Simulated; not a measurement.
All-electron atom: Fr23+ in [Kr] 4d10 4f14 5s2 5p2.

All-electron calculation, scalar-relativistic Kohn-Sham, LB94 model potential, spin-polarised, spherical densities, finite nucleus; open shells are filled with parallel spins first (spin-orbit coupling, left out, can overturn this in heavy ions); Fermi nuclear charge, rms radius 5.6951 fm. Program: a radial shooting solver on a logarithmic mesh with Libxc functionals.

Energy parts (Ry):
part                    energy
kinetic             55479.8467
electron-nucleus  -118183.7144
Hartree             15435.1475
(The LB94 potential has no energy functional, so no total or exchange-correlation energy is given.)

Orbitals (lengths in bohr, moments of r in powers of bohr; r(max) is where P^2 peaks):
| orbital | occ. | eigenvalue (Ry) | <r> | <r^2> | r(max) | <r^4> |
|---|---|---|---|---|---|---|
| 1s up | 1 | -7513.165 | 0.01478 | 0.0003048 | 0.008947 | 2.609e-07 |
| 1s down | 1 | -7513.162 | 0.01478 | 0.0003048 | 0.008947 | 2.609e-07 |
| 2s up | 1 | -1411.339 | 0.06211 | 0.004583 | 0.05247 | 0.00003660 |
| 2s down | 1 | -1411.313 | 0.06211 | 0.004583 | 0.05247 | 0.00003661 |
| 2p up | 3 | -1200.745 | 0.05707 | 0.003988 | 0.04421 | 0.00003164 |
| 2p down | 3 | -1200.709 | 0.05707 | 0.003988 | 0.04421 | 0.00003165 |
| 3s up | 1 | -380.2458 | 0.1601 | 0.02934 | 0.1481 | 0.001295 |
| 3s down | 1 | -380.2173 | 0.1601 | 0.02934 | 0.1481 | 0.001295 |
| 3p up | 3 | -320.8378 | 0.1630 | 0.03082 | 0.1495 | 0.001484 |
| 3p down | 3 | -320.8100 | 0.1630 | 0.03082 | 0.1495 | 0.001484 |
| 3d up | 5 | -264.7499 | 0.1478 | 0.02554 | 0.1218 | 0.001137 |
| 3d down | 5 | -264.7273 | 0.1478 | 0.02554 | 0.1218 | 0.001137 |
| 4s up | 1 | -122.8813 | 0.3487 | 0.1371 | 0.3307 | 0.02683 |
| 4s down | 1 | -122.8523 | 0.3489 | 0.1372 | 0.3308 | 0.02690 |
| 4p up | 3 | -103.3778 | 0.3725 | 0.1573 | 0.3507 | 0.03598 |
| 4p down | 3 | -103.3646 | 0.3728 | 0.1576 | 0.3508 | 0.03610 |
| 4d up | 5 | -82.20257 | 0.3863 | 0.1714 | 0.3542 | 0.04492 |
| 4d down | 5 | -82.20477 | 0.3866 | 0.1717 | 0.3544 | 0.04509 |
| 4f up | 7 | -59.22656 | 0.3838 | 0.1720 | 0.3095 | 0.05178 |
| 4f down | 7 | -59.23306 | 0.3843 | 0.1724 | 0.3097 | 0.05197 |
| 5s up | 1 | -54.56752 | 0.6933 | 0.5350 | 0.6755 | 0.3896 |
| 5s down | 1 | -54.60963 | 0.6914 | 0.5322 | 0.6745 | 0.3854 |
| 5p up | 2 | -47.80080 | 0.7522 | 0.6312 | 0.7342 | 0.5443 |
| 5p down | 0 | -47.79692 | 0.7497 | 0.6272 | 0.7324 | 0.5378 |

The highest occupied level is 5p up at -650.36 eV. The spin density at the nucleus is -22.90 e/bohr^3 (1s -11.49, 2s 12.33, 3s 7.11, 4s 15.23, 5s -46.09). Spin moment in Bohr magnetons: 2. For comparison, the ionisation energy in NIST's Atomic Spectra Database is 690 eV (theoretical). In exact Kohn-Sham theory the highest level is minus the ionisation energy, but local and semilocal functionals leave it too shallow, through self-interaction and a potential that decays too fast; potentials with the right tail come closer. The electron density at the nucleus is 4.465e+06 e/bohr^3 (large components only). Summed over all electrons, <r^2> = 8.208 bohr^2, which gives a Langevin (diamagnetic) susceptibility term of -6.5 x 10^-6 cm^3/mol. The density falls to 0.001 e/bohr^3 at r = 1.59 bohr.

Timing: the run behind this took 0.33 s of wall time on one thread (processor not recorded).
